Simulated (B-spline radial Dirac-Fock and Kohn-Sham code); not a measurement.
**Photoemission from Th⁴⁺ at 1500 eV, detector at θ = 30°, φ = 0°**

System: thorium as Th⁴⁺, configuration [Xe] 4f14 5d10 6s2 6p6. Calculated with a radial B-spline solver, using Dirac-Hartree-Slater photoionisation with a Latter tail; cross sections with all multipoles, angular parameters from the dipole term and its interference with E2. Thresholds are orbital energies of the model. For linearly polarised light dσ/dΩ = σ/(4π) [1 + β P₂(cos θ) + (δ + γ cos²θ) sin θ cos φ], with θ from the polarisation vector and φ the angle between the beam and the projection of the electron momentum on the plane normal to the polarisation. The dipole factor is 1 + βP₂ and the non-dipole term is the rest of the bracket. Open shells are filled statistically over j.

Input of the calculation (task.json; shells as n, l, electrons):

```json
{"items": [{
  "Z": 90,
  "q": 4,
  "cfg": [[1, 0, 2], [2, 0, 2], [2, 1, 6], [3, 0, 2], [3, 1, 6], [3, 2, 10], [4, 0, 2], [4, 1, 6], [4, 2, 10], [4, 3, 14], [5, 0, 2], [5, 1, 6], [5, 2, 10], [6, 0, 2], [6, 1, 6]],
  "A": 232,
  "rrms": 5.7848,
  "do": "xps",
  "hv": [79.1, 87.0, 150, 173.0, 200, 203.0, 300, 331.0, 454.0, 459.0, 487.0, 523.0, 600, 749.0, 848.0, 898.0, 945.0, 1000, 1120.0, 1210.0, 1253.6, 1500.0, 2600.0, 3020.0, 4580.0, 4640.0, 6000, 6690.0, 8047.8, 10100.0]
}]}
```

Command: `python xray2_run.py task.json out`

| subshell | threshold (eV) | σ (kb) | β | γ | δ | dipole factor | non-dipole term | dσ/dΩ (kb/sr) |
| --- | --- | --- | --- | --- | --- | --- | --- | --- |
| 4s | 1346.3 | 26.3 | 1.54 | 0.95 | 0.007 | 1.965 | +0.359 | 4.86 |
| 4p1/2 | 1198.1 | 24.5 | 0.66 | 0.39 | 0.135 | 1.413 | +0.212 | 3.16 |
| 4p3/2 | 991.4 | 101 | 0.92 | 0.37 | 0.063 | 1.577 | +0.170 | 14.0 |
| 4d3/2 | 750.1 | 146 | 0.73 | 0.15 | 0.033 | 1.453 | +0.073 | 17.7 |
| 4d5/2 | 711.5 | 220 | 0.99 | 0.12 | 0.023 | 1.619 | +0.056 | 29.3 |
| 4f5/2 | 393.5 | 250 | 0.95 | 0.06 | 0.059 | 1.594 | +0.052 | 32.8 |
| 4f7/2 | 383.5 | 319 | 0.97 | 0.07 | 0.060 | 1.603 | +0.056 | 42.1 |
| 5s | 330.0 | 9.53 | 1.70 | 0.63 | 0.000 | 2.062 | +0.237 | 1.74 |
| 5p1/2 | 272.6 | 8.94 | 1.43 | 0.55 | -0.001 | 1.894 | +0.206 | 1.49 |
| 5p3/2 | 224.3 | 27.7 | 1.36 | 0.30 | 0.001 | 1.852 | +0.113 | 4.34 |
| 5d3/2 | 139.0 | 29.0 | 1.11 | 0.04 | -0.001 | 1.696 | +0.014 | 3.95 |
| 5d5/2 | 131.8 | 42.5 | 1.30 | 0.00 | 0.001 | 1.810 | +0.002 | 6.12 |
| 6s | 84.55 | 2.22 | 1.72 | 0.57 | 0.000 | 2.074 | +0.214 | 0.404 |
| 6p1/2 | 67.08 | 1.85 | 1.50 | 0.49 | -0.007 | 1.940 | +0.182 | 0.313 |
| 6p3/2 | 57.92 | 5.36 | 1.42 | 0.27 | -0.003 | 1.886 | +0.098 | 0.847 |
